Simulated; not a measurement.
Reactions of `[SiH3][AlH][Cl]`.

Isolated molecules relaxed with PBE0-D4/def2-TZVP; ΔE leaves out vibrations. CBS: MP2 limit from def2 TZ/QZ plus the TZ coupled-cluster correction, frozen cores. This one scheme is used for every species. Each species was taken in one conformer, which may not be the lowest. Close contacts that the SMILES don't draw, and that count in the energies: Al···F 2.02 Å in `FC[SiH2][AlH][Cl]`; Cl···B 2.18 Å in `[AlH2][BH]CCl`; H···Al 1.99 Å in `B[NH][AlH][Cl]`.

Problem. Order these by ΔE at CCSD(T)/CBS, lowest first. (Estimate.)
A. `[SiH3][AlH][Cl]` + `[AlH2][BH]CCl` → `[SiH3][Al]([Cl])[Cl]` + `C[BH][AlH2]`
B. `[SiH3][AlH][Cl]` + CH₃NH₂ → `C[NH][AlH][Cl]` + SiH₄
C. `[SiH3][AlH][Cl]` + `BN` → `B[NH][AlH][Cl]` + SiH₄
D. `[SiH3][AlH][Cl]` + H₂S → `[SiH3][AlH][SH]` + HCl
E. `[SiH3][AlH][Cl]` + `C#C[SiH2]O` → `C#C[SiH2][AlH][Cl]` + `O[SiH3]`
F. `[SiH3][AlH][Cl]` + `C=C=C(N)F` → `C=C=C(F)N[SiH3]` + `[AlH2][Cl]`
G. `[SiH3][AlH][Cl]` + `FC[SiH3]` → `FC[SiH2][AlH][Cl]` + SiH₄
H. `[SiH3][AlH][Cl]` + `SBCl` → `[AlH2][SiH3]` + `SB(Cl)Cl`

Solution. A (-229.3 kJ/mol), B (-95.1 kJ/mol), C (-72.0 kJ/mol), F (-43.2 kJ/mol), G (-25.9 kJ/mol), E (+9.2 kJ/mol), D (+45.8 kJ/mol), H (+101.9 kJ/mol).

Largest T1 diagnostic: 0.013, for `SBCl`.

Wall-clock times of runs on species here (2 to 12 atoms): PBE0-D4/def2-TZVP relaxation (23 runs), 0.6 s to 3.3 min each; PBE0-D4/def2-TZVP vibrational analysis (21 runs), 1.5 s to 4.2 min each. They ran on 2 to 4 threads of various AMD EPYC, Arm Neoverse and Intel Xeon processors (where recorded). Some hosts were shared, and the program was a development build.
